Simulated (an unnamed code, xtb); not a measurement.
One start relaxed at several levels (xtb for GFN2-xTB, else the unnamed code in def2-TZVP; correlated levels with the program's default frozen cores; the unnamed code runs restricted): C3H6O (intended: SMILES CCC=O), force-field geometry of the drawing.

```xyz
10

C      0.3203    -0.8068     0.7816
C     -0.5779     0.1573     0.0134
C      0.1894     0.8955    -1.0430
O     -0.3803     1.7091    -1.7520
H      1.1402    -0.2513     1.2853
H     -0.2771    -1.3357     1.5539
H      0.7562    -1.5605     0.0914
H     -1.4019    -0.4141    -0.4655
H     -1.0195     0.8894     0.7232
H      1.2507     0.7168    -1.1885
```
Charge 0, spin multiplicity 1.

MP2 started from a stationary point reached with PBE0-D3(BJ)/def2-TZVP. The start has about Cs symmetry, which a relaxation tends to keep; saddle points are then followed down their imaginary modes, and whether a run stops on one can hang on numerical noise. Bonds are judged by distance (1.2 times the sum of covalent radii, 1.32 for bridging hydrogen, 1.5 where pieces are held stiffly; atoms across a flat four-ring of two O, N, S or halogen bridges, and doubly bridged s-block atoms, are not joined).

```json
[
 {"level": "GFN2-xTB", "first stationary point": "first-order saddle, 73i cm⁻¹", "lowering from it (kcal/mol)": "0.3", "final structure": "same bonds", "point group": "C1", "C–C bonds (Å)": "1.500 to 1.525", "C–O bonds (Å)": "1.198", "C–H bonds (Å)": "1.087 to 1.109", "lowest mode (cm⁻¹)": "72", "rough cost (core-s, shared machine)": "-"},
 {"level": "PBE0-D3(BJ)", "first stationary point": "first-order saddle, 89i cm⁻¹", "lowering from it (kcal/mol)": "0.7", "final structure": "same bonds", "point group": "C1", "C–C bonds (Å)": "1.499 to 1.524", "C–O bonds (Å)": "1.200", "C–H bonds (Å)": "1.091 to 1.115", "lowest mode (cm⁻¹)": "76", "rough cost (core-s, shared machine)": "500"},
 {"level": "MP2", "first stationary point": "first-order saddle, 89i cm⁻¹", "lowering from it (kcal/mol)": "0.9", "final structure": "same bonds", "point group": "C1", "C–C bonds (Å)": "(withheld)", "C–O bonds (Å)": "(withheld)", "C–H bonds (Å)": "(withheld)", "lowest mode (cm⁻¹)": "76", "rough cost (core-s, shared machine)": "2000 (from a pre-relaxed start)"}
]
```

Question: Estimate the withheld MP2 entries.

Answer: 
- MP2, C–C bonds (Å): 1.501 to 1.529
- MP2, C–O bonds (Å): 1.213
- MP2, C–H bonds (Å): 1.090 to 1.110

PBE0-D3(BJ): Another start of this set ends 1.10 kcal/mol lower at this level (same bonds; that end against this one: another conformation, C–C–C–O torsions 0° against 127°; Cs).
MP2: Another start of this set ends 0.98 kcal/mol lower at this level (same bonds; that end against this one: another conformation, C–C–C–O torsions 0° against 119°; Cs).
